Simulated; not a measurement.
All-electron atom: Ge+ in [Ar] 3d10 4s1 4p1 5s1 (not the ground configuration).

Calculated with a radial shooting solver on a logarithmic mesh with Libxc functionals: scalar-relativistic Kohn-Sham, PBE, spin-polarised, spherical densities, finite nucleus; open shells are filled with parallel spins first; Fermi nuclear charge, rms radius 4.0742 fm.

Energy parts (hartree):
| part | energy |
|---|---|
| total | -2097.99326 |
| kinetic | 2136.01191 |
| electron-nucleus | -5039.72289 |
| Hartree | 884.84981 |
| exchange-correlation | -79.13209 |

Orbitals (lengths in bohr, moments of r in powers of bohr):
1s up: occ. 1; eigenvalue (hartree) -403.3850; <r^4> 0.00002275
1s down: occ. 1; eigenvalue (hartree) -403.3801; <r^4> 0.00002275
2s up: occ. 1; eigenvalue (hartree) -50.97554; <r^4> 0.004692
2s down: occ. 1; eigenvalue (hartree) -50.97368; <r^4> 0.004692
2p up: occ. 3; eigenvalue (hartree) -44.61685; <r^4> 0.003442
2p down: occ. 3; eigenvalue (hartree) -44.61387; <r^4> 0.003442
3s up: occ. 1; eigenvalue (hartree) -6.75914; <r^4> 0.3268
3s down: occ. 1; eigenvalue (hartree) -6.75254; <r^4> 0.3246
3p up: occ. 3; eigenvalue (hartree) -4.81680; <r^4> 0.4239
3p down: occ. 3; eigenvalue (hartree) -4.80865; <r^4> 0.4180
3d up: occ. 5; eigenvalue (hartree) -1.64461; <r^4> 1.151
3d down: occ. 5; eigenvalue (hartree) -1.62925; <r^4> 1.063
4s up: occ. 1; eigenvalue (hartree) -0.93210; <r^4> 28.73
4s down: occ. 0; eigenvalue (hartree) -0.83785; <r^4> 27.26
4p up: occ. 1; eigenvalue (hartree) -0.58396; <r^4> 65.79
4p down: occ. 0; eigenvalue (hartree) -0.48263; <r^4> 57.39
5s up: occ. 1; eigenvalue (hartree) -0.25076; <r^4> 1084
4d up: occ. 0; eigenvalue (hartree) -0.20206; <r^4> 716.1
5p up: occ. 0; eigenvalue (hartree) -0.17403; <r^4> 2329

The highest occupied level is 5s up at -6.823 eV. The configuration is held as typed, so some empty levels lie below it. The electron density at the nucleus is 3.208e+04 e/bohr^3 (large components only). Spin moment in Bohr magnetons: 3.

Time and hardware: the run behind this took 0.21 s (wall time) on one thread (processor not recorded).
